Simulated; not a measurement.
`[CH3][Sn]([F])([F])[I]` and `[F][Sn]([F])([I])[I]` differ in one atom or group.

PBE0-D4/def2-TZVP geometries, multiplicity 1.

Elements past krypton have def2 core potentials.

```csv
property,`[CH3][Sn]([F])([F])[I]`
LUMO energy (PBE/def2-TZVPP) / eV,-3.03
size of the dipole moment (PBE/def2-TZVPP) / D,3.72
LUMO energy (PBE0/def2-TZVPP) / eV,-2.17
zero-point energy (PBE0-D4/def2-TZVP) / kJ/mol,107.0
LUMO energy (ωB97M-V/def2-TZVPP) / eV,-0.23
HOMO–LUMO gap (PBE0/def2-TZVPP) / eV,6.09
```

Task: What does the change do to each property? (Best estimate.)

Result: Computed: 
```csv
property,`[F][Sn]([F])([I])[I]`,shift
LUMO energy (PBE/def2-TZVPP) / eV,-4.25,-1.22
size of the dipole moment (PBE/def2-TZVPP) / D,2.66,-1.06
LUMO energy (PBE0/def2-TZVPP) / eV,-3.49,-1.32
zero-point energy (PBE0-D4/def2-TZVP) / kJ/mol,13.8,-93.2
LUMO energy (ωB97M-V/def2-TZVPP) / eV,-1.60,-1.37
HOMO–LUMO gap (PBE0/def2-TZVPP) / eV,5.01,-1.08
```

With PBE0 the HOMO falls by 0.25 eV and the LUMO falls by 1.32 eV, so the gap narrows by about 1.07 eV. PBE moves the HOMO by -0.26 eV and ωB97M-V by -0.21 eV. The zero-point energy changes by -93.2 kJ/mol with -9 modes. Dipoles are sizes alone; their direction can turn.

Spin–orbit coupling is left out; it splits and shifts lone-pair levels of the heavy atoms by tenths of an eV.

Wall-clock times of runs on species here (5 to 8 atoms): PBE0-D4/def2-TZVPP single point (2 runs), 3 to 3.1 s each; B97M-V/def2-TZVPP single point (2 runs), 7.5 to 9.5 s each; PBE0-D4/def2-TZVP relaxation (2 runs), 21 to 30 s each; PBE0-D4/def2-TZVP vibrational analysis (2 runs), 65 s to 2.1 min each. They ran on 4 threads of Arm Neoverse V2. The hosts were shared with other jobs. The program was a development build.
